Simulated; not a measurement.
Reactions of C$_{4}$H$_{8}$O$_{2}$ (`CCC(=O)OC`).

Program: an electronic-structure code. Geometries: PBE0-D4/def2-TZVP. ΔE: electronic, gas phase. CCSD(T)/CBS adds triple-zeta CCSD(T) − MP2 to the extrapolated MP2 energy (def2 sets, frozen cores). This one scheme is used for every species. Double bonds are as drawn, so ΔE can hold a change between cis and trans. DFT in def2-TZVPP. def2 core potentials past Kr. For Ge, In, Se outer-core shells are correlated without core-valence functions, which leaves a few kJ/mol of doubt a bond. Scalar relativity is left out up to krypton. One conformer a species, not always the lowest.

```json
{"reaction": "`CCC(=O)OC` + `B[SeH]` → `B[Se]CC` + `COC=O`", "ωB97X-V (eV)": "0.32", "ωB97M-V (eV)": "0.31", "CCSD(T)/CBS(def2) (eV)": "0.26"}
{"reaction": "`CCC(=O)OC` + `CNC` → `CCC(=O)N(C)C` + CH₃OH", "ωB97X-V (eV)": "0.06", "ωB97M-V (eV)": "0.06", "CCSD(T)/CBS(def2) (eV)": "0.02"}
{"reaction": "`CCC(=O)OC` + `CCO` → `CCOC(=O)OC` + `CC`", "ωB97X-V (eV)": "-0.30", "ωB97M-V (eV)": "-0.28", "CCSD(T)/CBS(def2) (eV)": "-0.22"}
{"reaction": "`CCC(=O)OC` + `[OH][InH][Cl]` → `CC[O][InH][Cl]` + `COC=O`", "ωB97X-V (eV)": "0.76", "ωB97M-V (eV)": "0.79", "CCSD(T)/CBS(def2) (eV)": "0.77"}
{"reaction": "`CCC(=O)OC` + `CC` → `CCCC(=O)OC` + CH₄", "ωB97X-V (eV)": "-0.08", "ωB97M-V (eV)": "-0.08", "CCSD(T)/CBS(def2) (eV)": "-0.09"}
{"reaction": "`CCC(=O)OC` + `F/C=C/F` → `C/C(F)=C\\F` + `COC(C)=O`", "ωB97X-V (eV)": "-0.29", "ωB97M-V (eV)": "-0.29", "CCSD(T)/CBS(def2) (eV)": "-0.28"}
{"reaction": "`CCC(=O)OC` + `CCSS` → `CCSSC` + `CCC(=O)O`", "ωB97X-V (eV)": "-0.43", "ωB97M-V (eV)": "-0.46", "CCSD(T)/CBS(def2) (eV)": "-0.47"}
{"reaction": "`CCC(=O)OC` + `[OH][GeH]([F])[SH]` → `C[O][GeH]([F])[SH]` + `CCC(=O)O`", "ωB97X-V (eV)": "0.11", "ωB97M-V (eV)": "0.12", "CCSD(T)/CBS(def2) (eV)": "0.13"}
{"reaction": "`CCC(=O)OC` + `OC(F)[SeH]` → `COC(F)[SeH]` + `COC(C)=O`", "ωB97X-V (eV)": "0.50", "ωB97M-V (eV)": "0.52", "CCSD(T)/CBS(def2) (eV)": "0.54"}
{"reaction": "`CCC(=O)OC` + H₂ → `CCC=O` + CH₃OH", "ωB97X-V (eV)": "0.39", "ωB97M-V (eV)": "0.37", "CCSD(T)/CBS(def2) (eV)": "0.31"}
```

Largest T1 diagnostic: 0.015, for `[OH][InH][Cl]`.

Wall times of runs on species here (2 to 18 atoms): PBE0-D4/def2-TZVPP single point (26 runs), 0.05 to 12 s each on 2 to 4 threads, plus one NVIDIA H100 GPU for 3 of the runs; PBE0-D4/def2-TZVP vibrational analysis (20 runs), 0.15 s to 5.5 min each on 2 to 4 threads, plus one NVIDIA H100 GPU for one of the runs. They ran on various AMD EPYC, Arm Neoverse and Intel Xeon processors (where recorded). Some hosts and some GPUs were shared, so the times are rough. The program was a development build.
